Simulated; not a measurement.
Geometry optimisation, RKS BHLYP/6-31G.

Input file:

```yaml
crystal:
  periodic: [false, false, false]
  atoms:
    - { symbol: B, position_ang: [-1.034418, -1.029396, 1.440439] }
    - { symbol: "N", position_ang: [0.149406, 0.505585, -0.62775] }
    - { symbol: C, position_ang: [-0.046144, 0.044251, -1.988528] }
    - { symbol: C, position_ang: [0.187639, 1.94275, -0.438839] }
    - { symbol: H, position_ang: [-1.759493, -1.687648, 0.766016] }
    - { symbol: H, position_ang: [-1.497573, -0.120156, 2.051514] }
    - { symbol: H, position_ang: [0.860799, 2.0e-05, -0.11783] }
    - { symbol: C, position_ang: [0.461916, -1.488085, 1.697178] }
    - { symbol: H, position_ang: [-0.058799, -1.040489, -2.009287] }
    - { symbol: H, position_ang: [-1.007271, 0.393888, -2.357434] }
    - { symbol: H, position_ang: [0.726314, 0.394438, -2.682419] }
    - { symbol: H, position_ang: [0.977052, 2.438348, -1.014988] }
    - { symbol: H, position_ang: [-0.763456, 2.374933, -0.739446] }
    - { symbol: H, position_ang: [0.336055, 2.170016, 0.611674] }
    - { symbol: H, position_ang: [0.443911, -2.170229, 2.555116] }
    - { symbol: H, position_ang: [0.8963, -2.053669, 0.874678] }
    - { symbol: H, position_ang: [1.127863, -0.674457, 1.980006] }
basis:
  gaussian: { orbitals: "6-31G" }
hamiltonian:
  xc: { name: BHLYP }
relax:
  f_tol: 0.03
  max_steps: 50
```

Launched with:

```bash
$ dft run input.yaml --threads 1 --pin off --max-ram 2048MiB --backend cpu --events-out ev --progress --plain --runs-dir out
```

**Question.** Where does it end, and by what steps?

**Answer.** It converged. The force dipped under the threshold on the way, but the program's further checks kept it going. Limits of this set-up: no polarisation functions. After 15 steps the energy has fallen by 1.103 eV; H5 moved furthest, 1.33 Å. Joined: B1–N2.

```
step  energy less start (eV)  largest force component (eV/Å)  accepted
   0                  0.0000                           0.597       yes
   1                 -0.1201                           0.505       yes
   2                 -0.2719                           0.758       yes
   3                 -0.5497                           0.847       yes
   4                 -0.8743                           0.813       yes
   5                 -0.9197                           1.298       yes
   6                 -0.9698                           1.419       yes
   7                 -1.0229                           0.321       yes
   8                 -1.0320                           0.474       yes
   9                 -1.0545                           0.172       yes
  10                 -1.0848                           0.052       yes
  11                 -1.0923                           0.308       yes
  12                 -1.0986                           0.115       yes
  13                 -1.1012                           0.022       yes
  14                 -1.1023                           0.045       yes
  15                 -1.1026                           0.020       yes
```

```xyz
17
Properties=species:S:1:pos:R:3
B -0.479 -0.283 1.002
N 0.296 0.508 -0.259
C 0.215 -0.254 -1.527
C -0.240 1.880 -0.410
H -1.622 -0.376 0.613
H -0.378 0.500 1.920
H 1.264 0.561 0.032
C 0.256 -1.686 1.283
H 0.675 -1.222 -1.391
H -0.832 -0.397 -1.765
H 0.707 0.280 -2.335
H 0.259 2.408 -1.218
H -1.299 1.806 -0.620
H -0.110 2.410 0.523
H -0.182 -2.130 2.178
H 0.143 -2.425 0.487
H 1.327 -1.581 1.487
```

The run took 44 s on 1 thread of Intel(R) Xeon(R) 6975P-C (Granite Rapids), on a shared host, peak memory 0.18 GiB.
